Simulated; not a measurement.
Geometry (Å), basis def2-TZVPD:
```xyz
2

Cs     0.00000     0.00000    -1.29304
Br     0.00000     0.00000     2.03191
```

Output of a run of the program:

```
WARN dft: RAYON_NUM_THREADS=1 ignored (pool sized by the plan → 1); use --threads N
Functional definition: PBE-QIDH
integrals: 0.05 GiB planned
654 factors; integrals over basis functions are off by at most 5.6e-4 eV
mean field: 0.44 GiB planned
mean field evaluation 1: about -70575.0351 eV, gradient 1.2e1 eV
mean field evaluation 2: about -70575.0845 eV, gradient 1.2e1 eV
mean field evaluation 4: about -70575.6662 eV, gradient 8.2e-1 eV
mean field evaluation 8: about -70575.6895 eV, gradient 1.2e-1 eV
mean field evaluation 16: about -70575.6907 eV, gradient 3.6e-3 eV
mean field evaluation 32: about -70575.6871 eV, gradient 2.3e-1 eV
mean field -70575.69066266 eV, -2593.6087939314 hartree, gradient 3.2e-6 eV, S^2 0.750085; 6 other end points of the search recorded, 0 dependent functions left out
18 core orbitals not correlated, not the lowest: weight in the atoms' cores, before any rotation towards them, 0.977 or more for the frozen orbitals, at most 0.019 for the correlated occupied ones
reference -70575.69067618 eV, -2593.6087944283 hartree; 5, 4 occupied and 66, 67 virtual orbitals, 654 factors
second order -5.22185730 eV of doubles, -0.00000000 eV of singles
Total energy: -70577.43129528 eV, -2593.6727610004 hartree
```

Task: Write an input that produces this run.

Result: This is not unique; one that fits is 
Input:
```yaml
crystal:
  periodic: [false, false, false]
  atoms:
    - {symbol: Cs, position_ang: [-0.00000000, -0.00000000, -1.29303616]}
    - {symbol: Br, position_ang: [0.00000000, 0.00000000, 2.03191397]}
basis:
  gaussian:
    orbitals: def2-TZVPD
hamiltonian:
  xc: {name: PBE-QIDH}
total_charge: -1
magnetization: {spin_polarized: true, initial_magnetization: 1}
correlation: {electrons: outside_noble_gas}
```
